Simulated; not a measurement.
Saddle point of C2H7B2F3O, closed shell (C₂H₇BO ([CH3][B]([CH3])[OH]) + BF₃ ([F][B]([F])[F]) → C₂H₆BF ([CH3][B]([CH3])[F]) + BHOF₂ ([OH][B]([F])[F]); dative contacts that become bonds: B1–F6, O2–B5; bonds broken: B1–O2, B5–F6), PBE0-D4/def2-TZVP structure:

```xyz
15
angstrom
B -0.2999 0.0959 -0.3009
O 0.9498 -0.4585 0.9482
C 0.1171 -0.6127 -1.6359
C -1.6818 -0.1481 0.4142
B 1.6312 0.7820 0.9862
F 0.1916 1.4370 -0.1713
F 1.5103 1.5379 2.0631
F 2.6528 0.9377 0.1754
H 0.4609 -0.6237 1.7618
H -0.0670 -1.6888 -1.6057
H -0.4828 -0.2075 -2.4580
H 1.1666 -0.4483 -1.8904
H -2.4832 0.2408 -0.2234
H -1.8930 -1.2113 0.5608
H -1.7724 0.3674 1.3759
```

Energies are electronic, without zero-point energy. Barriers and step energies count from the start structure reached by relaxing down the imaginary mode; all methods use the PBE0-D4 structures, on which another method's saddle can fall below an end. Computed with an electronic-structure code (basis: def2-TZVPP, with def2-QZVPP for the basis limit); correlated methods freeze the cores. B3LYP uses VWN-RPA correlation. Extrapolation: Hartree–Fock as exp(−7.88 √X), correlation as X^−2.97.

```csv
method,barrier (kJ/mol),step energy (kJ/mol)
SPW92,28.7,31.5
PBE-D4,17.5,-12.0
BLYP-D4,9.9,-33.2
r2SCAN-D4,18.8,-6.2
B97M-V,16.9,-16.3
PBE0-D4,?,-6.8
B3LYP-D4,14.4,-26.4
r2SCAN0-D4,21.9,-3.5
BHLYP-D4,17.7,-22.3
CAM-B3LYP-D4,19.0,-16.1
wB97X-V,?,-7.6
wB97M-V,19.1,-6.1
B2PLYP,16.5,-22.1
PBE-QIDH,24.0,-0.7
RPA on PBE,23.1,-2.6
HF,?,-53.3
MP2,22.1,-2.6
CCSD,21.6,-9.8
CCSD(T),21.7,-4.1
```

(1) Fill in the withheld barriers. (To be estimated.)

No T1 diagnostic of these runs exceeds 0.012.

## Answers

(1) By the calculation: PBE0-D4 21.7; wB97X-V 20.9; HF 11.6 kJ/mol. Each is the energy of the saddle less that of the start structure, by the same method.

For comparison, the barrier by CCSD(T) at an estimated basis limit (MP2 extrapolated from triple and quadruple zeta, plus CCSD(T) − MP2 in triple zeta) is 19.7 kJ/mol.

Ligand swaps between two centres remove the fluorinated layer in thermal atomic layer etching, and scramble precursors in the gas phase.

Labels in which every atom is bracketed show which atoms are joined, not bond orders.

For scale, one of the runs: CCSD(T)/def2-TZVPP, 346 basis functions, launched by `dft run in.yaml --threads 4 --pin off --events-out ev --progress --plain --max-ram 41984MiB --backend cuda --devices 0, --max-vram 37GiB`. Time: 8.1 s of wall clock on 4 CPU threads of an AMD EPYC 7R13 and a share of one NVIDIA H100; the host was shared. Peak host memory: 0.88 GiB.
